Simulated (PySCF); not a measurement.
Al(H)2(F)(OMe2) (C₂H₈AlFO), SMILES COC.[F][AlH2] (of its parts, which are bonded in the computed structure), neutral, multiplicity 1. Atoms are numbered in the order given.

```xyz
13

Al     0.2713    -1.2692    -0.1162
H      1.6389    -1.5860     0.6604
H      0.1329    -1.4802    -1.7038
F     -1.1849    -1.4804     0.7516
C      1.3643     1.4787    -0.4950
O      0.2667     0.7291     0.0333
C     -0.9966     1.4147     0.0370
H      1.4903     2.4162     0.0851
H      2.2671     0.8493    -0.3808
H      1.2008     1.7163    -1.5682
H     -1.2943     1.6838    -0.9992
H     -0.9181     2.3286     0.6610
H     -1.7194     0.7022     0.4737
```

The structure is a stationary point at PBE-D3(BJ)/def2-SVP. The structure was generated by enumeration; whether it is a known compound was not checked.

Computed with PBE-D3(BJ)/def2-SVP (PySCF).

Frequencies are harmonic and unscaled.

### Question
Give all harmonic wavenumbers and intensities. (Estimate from the structure and the level; the computed values follow.)

### Answer

```tsv
mode	ν (cm⁻¹)	IR (km/mol)	moving atoms (share of kinetic energy)
1	51	0.3	C 29 %, F 29 %, H 25 %, Al 15 %
2	83	0.9	H 47 %, O 36 %
3	172	5.4	F 41 %, C 28 %, H 20 %
4	205	0.2	H 95 %
5	224	3.4	C 32 %, F 25 %, O 17 %, H 16 %, Al 10 %
6	251	1.2	H 81 %, O 8 %
7	305	15.1	Al 40 %, C 27 %, H 20 %, O 11 %
8	458	33.5	O 32 %, H 30 %, C 27 %, Al 12 %
9	470	3.8	H 90 %
10	558	125.3	H 77 %, Al 15 %
11	699	361.3	H 84 %
12	737	94.1	H 63 %, F 27 %, Al 9 %
13	798	215.8	H 38 %, Al 35 %, F 26 %
14	913	48.8	C 53 %, O 26 %, H 21 %
15	1076	60.0	H 45 %, C 35 %, O 20 %
16	1118	1.7	H 81 %, C 18 %
17	1145	73.8	H 38 %, O 34 %, C 28 %
18	1156	4.8	H 72 %, C 18 %, O 10 %
19	1233	2.6	H 58 %, C 25 %, O 18 %
20	1386	5.9	H 90 %
21	1405	4.3	H 92 %
22	1408	6.3	H 96 %
23	1413	16.5	H 94 %
24	1428	16.2	H 96 %
25	1440	7.2	H 93 %
26	1845	252.8	H 96 %
27	1861	150.9	H 97 %
28	2955	20.2	H 97 %
29	2959	39.6	H 97 %
30	3048	33.2	H 90 %, C 10 %
31	3054	1.6	H 90 %, C 10 %
32	3094	1.3	H 90 %, C 10 %
33	3115	2.7	H 90 %, C 10 %
```
